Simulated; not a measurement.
Reaction (ligand exchange at the Al–O bond): `C[O][AlH][NH2]` + `BO` → `B[O][AlH][NH2]` + CH₃OH

Computed with an electronic-structure code on PBE0-D4/def2-TZVP structures; ΔE is electronic, products minus reactants. CBS: MP2 limit from def2 TZ/QZ plus the TZ coupled-cluster correction, frozen cores. This one scheme is used for every species. Functionals use def2-TZVPP. HSE06 is defined as in plane-wave codes. Each species was taken in one conformer, which may not be the lowest.

| level | ΔE (kcal/mol) | difference from CCSD(T)/CBS |
| --- | --- | --- |
| BHLYP-D4 | -1.6 | -0.5 |
| CAM-B3LYP-D4 | -1.0 | 0.1 |
| PBE-QIDH | -0.9 | 0.2 |
| PBE | -0.2 | 0.9 |
| revPBE | -0.5 | 0.6 |
| r2SCAN | -0.8 | 0.3 |
| PBE0 | -0.9 | 0.2 |
| r2SCANh | -1.0 | 0.1 |
| HSE06 | -0.8 | 0.3 |
| LC-ωPBE | -0.7 | 0.4 |
| HF/def2-SVP | -2.1 | -1.0 |
| MP2/def2-SVP | 0.4 | 1.5 |
| CCSD(T)/def2-SVP | 0.3 | 1.4 |
| CCSD/def2-TZVPP | -1.1 | 0.0 |
| MP2/def2-QZVPP | -0.9 | 0.2 |
| SCS-MP2/def2-QZVPP | -1.1 | 0.0 |
| CCSD(T)/CBS | -1.1 | 0 |

Largest T1 diagnostic among the species: 0.014.

In def2-TZVPP, CCSD(T) changes the Hartree–Fock value by +2.0 kcal/mol (the triples alone add +0.3 kcal/mol) and MP2 changes it by +2.1 kcal/mol. Leaving LDA and LC-ωPBE aside and taking each functional with its dispersion term where it has one, the values, not all of them listed here, spread over 1.5 kcal/mol, from BHLYP-D4 to PBE-D4.

CCSD(T)/CBS has its own doubt, a few kJ/mol and more with outer-core shells, so smaller differences from it don't rank the levels.

Wall-clock times of runs on species here (5 to 10 atoms): CCSD(T)/def2-SVP single point (4 runs), 0.3 to 7 s each on 2 threads; CCSD(T)/def2-QZVPP single point (3 runs), 30 to 87 s each on 2 threads, plus one NVIDIA H100 GPU for one of the runs. The processor was Arm Neoverse V1 (where recorded). Some hosts and some GPUs were shared, so the times are rough. The program was a development build.
